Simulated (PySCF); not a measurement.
# Dipole moment and polarisability of Ga(NH2Me)F3

Ga(NH2Me)F3, CH₅F₃GaN.
Geometry (PBE0-D3(BJ)/def2-SVP, Å), atoms numbered from 1 in this order:
```xyz
11
CH5F3GaN angstrom
Ga    -0.2945   -0.3398   -1.5068
N     -0.2225   -0.4958    0.5328
C      0.4697    0.6687    1.1098
H      0.2546   -1.3658    0.7767
H     -1.1751   -0.5774    0.8928
H      0.5039    0.6285    2.2080
H      1.4906    0.6959    0.7075
H     -0.0506    1.5768    0.7794
F      1.4261   -0.4213   -1.8585
F     -1.0248    1.2559   -1.6310
F     -1.2794   -1.7111   -1.9797
```

Level: PBE0/def2-SVPD (PySCF), static field, nuclei fixed, core orbitals frozen in the response. The polarisability tensor in these axes (au):

```
x   44.52  1.32  1.67
y    1.32 45.58  2.29
z    1.67  2.29 48.54
```

Diagonalise the tensor; give its mean and Δα, where Δα² is half the sum of the squared differences of the eigenvalues.

Principal values 43.62, 44.49 and 50.52 au; mean 46.21 au = 6.85 Å³ = 7.62 × 10⁻⁴⁰ C²·m²/J; Δα = 6.51 au (14 % of the mean).

What is the dipole moment, and where does it point?

(0.36, -0.27, 6.64) D, 6.65 D in size, pointing from the negative to the positive side. Measured along this direction, the outermost atoms are F11 at the negative end and H6 at the positive end.

What depolarisation ratio follows for Rayleigh scattering of linearly polarised light, taking the static tensor?

ρ = 3Δα²/(45ᾱ² + 4Δα²) = 127.2/(96106 + 169.6) = 0.00132.

Find the Langevin capture rate constant for H3O+ (19.018 u) meeting this molecule (156.963 u), k = 2.342 × 10⁻⁹ cm³/s × √(α in Å³ / reduced mass in u).

The reduced mass is 16.96 u, so k = 1.49 × 10⁻⁹ cm³/s. The formula leaves out the permanent dipole, which adds to the capture rate.

Give the principal axes and the span of the nuclei along them.

Largest value along (0.33, 0.47, 0.82), where the nuclei span 5.12 Å; middle along (0.40, 0.72, -0.57), 2.81 Å; least along (0.85, -0.52, -0.05), 2.97 Å. The strongest response lies along the longest span, while the other two are in reverse order.

Isolated species at its PBE0-D3(BJ)/def2-SVP geometry, gas phase. The calculation is non-relativistic, for gallium too.

The TDDFT PBE0/def2-SVPD run behind this (11 atoms in its input) took 55 s of wall time on one thread of Arm Neoverse V1, with a peak memory of 0.84 GiB. The host was shared with other jobs.
